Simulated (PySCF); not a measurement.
How the electrostatic solvation energy scales with the dielectric constant

System: CHAlFNO (SMILES O=C=[N][AlH][F]), singlet, at a GFN2-xTB geometry (such geometries of metal compounds can be far from the true shape). Level: PBE/cc-pVDZ (PySCF). Sums are taken with unrounded values, so a last digit can differ.

IEF-PCM at a fixed geometry gives E(solvent) - E(gas) = -5.18 kcal/mol in dimethylsulfoxide (ε = 46.826). Other solvents: tetrahydrofuran (ε = 7.4257), chloroform (ε = 4.7113).

Task: Estimate the other solvents by scaling with f(ε) = (ε - 1)/(2ε + 1) (Onsager, for a dipole).

Result: f = 0.4842 for dimethylsulfoxide; each estimate is -5.18 × f(ε)/0.4842.
| solvent | f(ε) | estimate (kcal/mol) | IEF-PCM run (kcal/mol) |
|---|---|---|---|
| tetrahydrofuran | 0.4054 | -4.34 | -4.28 |
| chloroform | 0.3561 | -3.81 | -3.73 |
The scaling leaves out higher multipoles, the cavity's shape and the solute's polarisation. Cavity and dispersion terms are in neither column.
